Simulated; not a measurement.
Results of a calculation; reference values are marked as such.
All-electron atom: Xe2+ in [Kr] 4d10 5s2 5p(up 2, down 2) (spins set by hand, not the high-spin state).

Code: a radial shooting solver on a logarithmic mesh with Libxc functionals. Model: scalar-relativistic Kohn-Sham, PBE, spin-polarised, spherical densities, point nucleus.

Energy parts (hartree):
| part | energy |
|---|---|
| total | -7446.04120 |
| kinetic | 7830.65077 |
| electron-nucleus | -17982.37115 |
| Hartree | 2891.57666 |
| exchange-correlation | -185.89748 |

Orbitals (lengths in bohr, moments of r in powers of bohr):
orbital  occ.  eigenvalue (hartree)      <r>
1s          2             -1264.000  0.02666
2s          2             -197.3857   0.1146
2p          6             -177.1882   0.1003
3s          2             -41.00207   0.3064
3p          6             -34.47971   0.3044
3d         10             -24.81077   0.2809
4s          2              -8.04143   0.7165
4p          6              -5.97575   0.7645
4d         10              -2.96381   0.8745
5s          2              -1.44435    1.786
5p          4              -0.97870    2.091

The highest occupied level is 5p at -26.632 eV. The density falls to 0.001 e/bohr^3 at r = 3.87 bohr. Summed over all electrons, <r^2> = 42.88 bohr^2, which gives a Langevin (diamagnetic) susceptibility term of -34 x 10^-6 cm^3/mol.

Timing: the calculation behind this needed 0.3 s of wall time on one thread (processor not recorded).
